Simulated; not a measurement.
Computed with an electronic-structure code on PBE0-D4/def2-TZVP structures; ΔE is electronic, products minus reactants. CBS: MP2 limit from def2 TZ/QZ plus the TZ coupled-cluster correction, frozen cores. DFT in def2-TZVPP. B3LYP here is the variant with VWN-RPA as its local correlation; programs differ in this. Elements past krypton have def2 core potentials. For Sb outer-core shells are correlated without core-valence functions, which leaves a few kJ/mol of doubt a bond. Each species was taken in one conformer, which may not be the lowest.

`O[Si]1(O[SiH3])CO1` + `[OH][SbH2]` → `[SiH3][O][SbH2]` + `O[Si]1(O)CO1`  (ligand exchange at the Si–O bond)

```
             level  ΔE (kJ/mol)  difference from CCSD(T)/CBS
            PBE-D4          4.1                          0.1
         r2SCAN-D4          4.3                          0.3
           PBE0-D4          3.8                         -0.2
          B3LYP-D4          5.1                          1.1
           ωB97X-V          3.8                         -0.2
           ωB97M-V          3.2                         -0.8
            B2PLYP          3.6                         -0.4
               PBE          3.5                         -0.5
            r2SCAN          3.8                         -0.2
              PBE0          3.1                         -0.9
             B3LYP          4.4                          0.4
     HF/def2-TZVPP          4.1                          0.1
    MP2/def2-TZVPP          2.0                         -2.0
SCS-MP2/def2-TZVPP          2.8                         -1.2
   CCSD/def2-TZVPP          3.6                         -0.4
CCSD(T)/def2-TZVPP          3.4                         -0.6
     HF/def2-QZVPP          4.5                          0.5
    MP2/def2-QZVPP          2.5                         -1.5
SCS-MP2/def2-QZVPP          3.3                         -0.7
      HF/CBS(def2)          4.6                          0.6
     MP2/CBS(def2)          2.6                         -1.4
    CCSD/CBS(def2)          4.2                          0.2
       CCSD(T)/CBS          4.0                            0
```

Largest T1 diagnostic among the species: 0.014.

CCSD(T)/CBS has its own doubt, a few kJ/mol and more with outer-core shells, so smaller differences from it don't rank the levels.

Wall times of runs on species here (5 to 12 atoms): PBE-D4/def2-TZVPP single point (4 runs), 1.2 to 3.7 s each on 2 threads, plus one NVIDIA H100 GPU for one of the runs; r2SCAN-D4/def2-TZVPP single point (4 runs), 2.4 to 7.5 s each on 2 threads, plus one NVIDIA H100 GPU for one of the runs; MP2/def2-QZVPP single point (4 runs), 3.6 to 28 s each on 2 threads, plus one NVIDIA H100 GPU for one of the runs; PBE0-D4/def2-TZVP vibrational analysis (3 runs), 27 s to 3 min each on 2 threads. They ran on various AMD EPYC and Arm Neoverse processors. The hosts and some GPUs were shared with other jobs. The program was a development build.
